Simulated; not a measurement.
Results of a calculation; reference values are marked as such.
All-electron atom: Ds in [Rn] 5f14 6d8 7s2 (a chosen configuration; the ground configuration is not known).

Code: a radial shooting solver on a logarithmic mesh with Libxc functionals. Model: scalar-relativistic Kohn-Sham, LDA (Slater exchange, Perdew-Zunger correlation), spin-polarised, spherical densities, finite nucleus; open shells are filled with parallel spins first (spin-orbit coupling, left out, can overturn this in heavy ions); Fermi nuclear charge, rms radius 6.05 fm (estimated from 0.836 A^(1/3) + 0.57 fm).

Energy parts (eV):
part                       energy
total                 -1215079.52
kinetic                1582368.69
electron-nucleus      -3215907.35
Hartree                 435831.97
exchange-correlation    -17372.83

Orbitals (lengths in bohr, moments of r in powers of bohr):
orbital  occ.  eigenvalue (eV)      <r>       <r^4>   <1/r>      <r^2>
1s up       1        -182788.5  0.01016   7.004e-08   178.3  0.0001502
1s down     1        -182788.5  0.01016   7.004e-08   178.3  0.0001502
2s up       1        -36873.48  0.04265   8.636e-06   42.13   0.002188
2s down     1        -36873.42  0.04265   8.636e-06   42.13   0.002188
2p up       3        -28084.46  0.04256  0.00001010   30.60   0.002233
2p down     3        -28084.41  0.04256  0.00001010   30.60   0.002233
3s up       1        -9826.577   0.1111   0.0003066   15.09    0.01420
3s down     1        -9826.546   0.1111   0.0003066   15.09    0.01420
3p up       3        -7475.214   0.1202   0.0004424   11.96    0.01681
3p down     3        -7475.183   0.1202   0.0004424   11.96    0.01680
3d up       5        -5987.651   0.1107   0.0003551   10.80    0.01432
3d down     5        -5987.606   0.1107   0.0003551   10.80    0.01432
4s up       1        -2771.053   0.2372    0.005751   6.605    0.06354
4s down     1        -2771.000   0.2372    0.005751   6.605    0.06354
4p up       3        -2009.462   0.2649    0.009158   5.421    0.07964
4p down     3        -2009.411   0.2649    0.009158   5.421    0.07964
4d up       5        -1443.518   0.2735     0.01114   4.856    0.08588
4d down     5        -1443.460   0.2735     0.01114   4.856    0.08588
4f up       7        -909.5026   0.2602     0.01027   4.502    0.07807
4f down     7        -909.4475   0.2602     0.01027   4.502    0.07806
5s up       1        -701.3521   0.4696     0.08437   3.125     0.2466
5s down     1        -701.2406   0.4696     0.08437   3.125     0.2466
5p up       3        -448.5461   0.5418      0.1528   2.570     0.3294
5p down     3        -448.4392   0.5418      0.1528   2.570     0.3294
5d up       5        -244.3834   0.6138      0.2678   2.188     0.4268
5d down     5        -244.2641   0.6137      0.2674   2.188     0.4266
6s up       1        -120.2526   0.9744       1.576   1.397      1.058
6s down     1        -119.7940   0.9728       1.565   1.399      1.055
5f up       7         -57.4919   0.7524      0.7542   1.729     0.6618
5f down     7         -57.2650   0.7511      0.7460   1.732     0.6590
6p up       3         -54.7546    1.227       4.184   1.070      1.688
6p down     3         -53.9842    1.224       4.157   1.073      1.681
7s up       1          -9.0341    2.586       90.89  0.4908      7.585
7s down     1          -8.3993    2.629       98.75  0.4825      7.861
6d up       5          -7.2647    1.887       33.06  0.6895      4.197
6d down     3          -6.3872    1.912       36.42  0.6839      4.339
7p up       0          -1.1847    4.530        1145  0.2789      24.33
7p down     0          -0.9990    4.731        1415  0.2672      26.70

The highest occupied level is 6d down at -6.387 eV. The density falls to 0.001 e/bohr^3 at r = 4.45 bohr.

Run time: the run behind this took 0.42 s of wall time on one thread (processor not recorded).
